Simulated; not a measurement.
Neutral copernicium, 112 electrons, occupied as [Hg] 5f14 6p5 6d10 7s2 7p1 (a chosen configuration; the ground configuration is not known). Method: scalar-relativistic Kohn-Sham, LDA (Slater exchange, Perdew-Wang correlation), spin-polarised, spherical densities, finite nucleus; open shells are filled with parallel spins first (spin-orbit coupling, left out, can overturn this in heavy ions); Fermi nuclear charge, rms radius 6.07 fm (estimated from 0.836 A^(1/3) + 0.57 fm); computed with a radial shooting solver on a logarithmic mesh with Libxc functionals.

Local quantities along the radius. ELF = 1/(1 + alpha^2) is the electron localisation function; alpha = (tau - tau_W)/tau_unif compares the Pauli kinetic energy density with that of the uniform gas (summed over spins); -r V(r) is the screened charge that the Kohn-Sham potential of spin up presents (atomic units). tau is taken from the large components.

| r (bohr) | ELF | alpha | -r V(r) |
|---|---|---|---|
| 0.001197 | 1.000 | 0.02110 | 110.9 |
| 0.001416 | 0.999 | 0.02498 | 110.7 |
| 0.001661 | 0.999 | 0.02979 | 110.5 |
| 0.001965 | 0.999 | 0.03652 | 110.2 |
| 0.002306 | 0.998 | 0.04526 | 109.9 |
| 0.002728 | 0.997 | 0.05809 | 109.5 |
| 0.003201 | 0.994 | 0.07564 | 109.1 |
| 0.003787 | 0.990 | 0.1029 | 108.6 |
| 0.00448 | 0.979 | 0.1449 | 108.0 |
| 0.005257 | 0.959 | 0.2074 | 107.3 |
| 0.006219 | 0.911 | 0.3120 | 106.6 |
| 0.007298 | 0.820 | 0.4693 | 105.7 |
| 0.008633 | 0.660 | 0.7176 | 104.7 |
| 0.01013 | 0.488 | 1.025 | 103.6 |
| 0.01198 | 0.364 | 1.322 | 102.3 |
| 0.01406 | 0.335 | 1.410 | 100.9 |
| 0.01664 | 0.398 | 1.230 | 99.24 |
| 0.01952 | 0.528 | 0.9462 | 97.45 |
| 0.02309 | 0.667 | 0.7064 | 95.33 |
| 0.0271 | 0.743 | 0.5875 | 93.08 |
| 0.03206 | 0.747 | 0.5815 | 90.46 |
| 0.03792 | 0.660 | 0.7184 | 87.56 |
| 0.0445 | 0.495 | 1.010 | 84.53 |
| 0.05264 | 0.360 | 1.334 | 81.06 |
| 0.06178 | 0.379 | 1.281 | 77.46 |
| 0.07308 | 0.536 | 0.9303 | 73.40 |
| 0.08576 | 0.670 | 0.7013 | 69.27 |
| 0.1014 | 0.680 | 0.6858 | 64.69 |
| 0.119 | 0.539 | 0.9250 | 60.15 |
| 0.1408 | 0.356 | 1.345 | 55.22 |
| 0.1653 | 0.386 | 1.260 | 50.41 |
| 0.1955 | 0.592 | 0.8293 | 45.32 |
| 0.2313 | 0.702 | 0.6518 | 40.29 |
| 0.2714 | 0.635 | 0.7588 | 35.69 |
| 0.321 | 0.393 | 1.243 | 31.08 |
| 0.3767 | 0.297 | 1.537 | 26.89 |
| 0.4457 | 0.499 | 1.001 | 22.70 |
| 0.523 | 0.647 | 0.7393 | 18.94 |
| 0.6186 | 0.614 | 0.7935 | 15.36 |
| 0.726 | 0.503 | 0.9948 | 12.39 |
| 0.8588 | 0.427 | 1.158 | 9.762 |
| 1.008 | 0.449 | 1.109 | 7.670 |
| 1.192 | 0.506 | 0.9884 | 5.852 |
| 1.399 | 0.526 | 0.9487 | 4.448 |
| 1.655 | 0.514 | 0.9718 | 3.294 |
| 1.958 | 0.490 | 1.020 | 2.434 |
| 2.297 | 0.454 | 1.096 | 1.843 |
| 2.718 | 0.390 | 1.251 | 1.404 |
| 3.189 | 0.306 | 1.507 | 1.109 |
| 3.773 | 0.229 | 1.837 | 0.8868 |
| 4.427 | 0.193 | 2.044 | 0.7319 |
| 5.237 | 0.178 | 2.150 | 0.6065 |
| 6.146 | 0.145 | 2.430 | 0.5056 |
| 7.27 | 0.083 | 3.318 | 0.4063 |
| 8.532 | 0.033 | 5.435 | 0.3142 |
| 10.09 | 0.008 | 11.15 | 0.2237 |
| 11.84 | 0.001 | 26.80 | 0.1490 |
| 14.01 | 0.000 | 83.45 | 0.08774 |

On this mesh the ELF has minima near r = 0.014, 0.053, 0.14, 0.38, 0.86 bohr, which separate the shells, and maxima near 0.032 (0.75), 0.10 (0.68), 0.23 (0.70), 0.52 (0.65), 1.4 (0.53).

Time and hardware: the calculation behind this took 0.38 s of wall time on one thread (processor not recorded).
